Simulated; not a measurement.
Consider the substitution at a C–N bond: `C=CNCC` + `N[SiH2][AlH2]` → `C=CN[SiH2][AlH2]` + `CCN`.

Computed with an electronic-structure code on PBE0-D4/def2-TZVP structures; ΔE is electronic, products minus reactants. CBS: MP2 limit from def2 TZ/QZ plus the TZ coupled-cluster correction, frozen cores. DFT in def2-TZVPP. B3LYP here is the variant with VWN-RPA as its local correlation; programs differ in this. One conformer a species, not always the lowest.

```csv
level,ΔE (kJ/mol),difference from CCSD(T)/CBS
PBE-D4,-61.2,-12.0
B3LYP-D4,-45.8,3.4
B2PLYP,-43.6,5.6
r2SCAN,-59.2,-10.0
PBE0,-54.6,-5.4
HF/def2-TZVPP,-20.0,29.2
MP2/def2-TZVPP,-53.7,-4.5
SCS-MP2/def2-TZVPP,-45.4,3.8
CCSD(T)/def2-TZVPP,-51.6,-2.4
HF/CBS(def2),-19.0,30.2
CCSD(T)/CBS,-49.2,0
```

Largest T1 diagnostic among the species: 0.016.

In def2-TZVPP, CCSD(T) changes the Hartree–Fock value by −31.6 kJ/mol (the triples alone add −7.0 kJ/mol) and MP2 changes it by −33.7 kJ/mol. The D4 term adds −9.3 kJ/mol with B3LYP and −4.5 kJ/mol with PBE0; it sums over pairs of atoms, weighted by their polarisabilities, and B3LYP, whose exchange is more repulsive, gets the larger term.

CCSD(T)/CBS has its own doubt, a few kJ/mol and more with outer-core shells, so smaller differences from it don't rank the levels.

Wall-clock times of runs on species here (9 to 14 atoms): PBE-D4/def2-TZVPP single point (4 runs), 1.2 to 2.5 s each on 2 to 4 threads, plus one NVIDIA H100 GPU for one of the runs; PBE0-D4/def2-TZVP vibrational analysis (2 runs), 47 to 69 s each on 2 threads. They ran on various AMD EPYC processors (where recorded). Some hosts and some GPUs were shared, and the program was a development build.
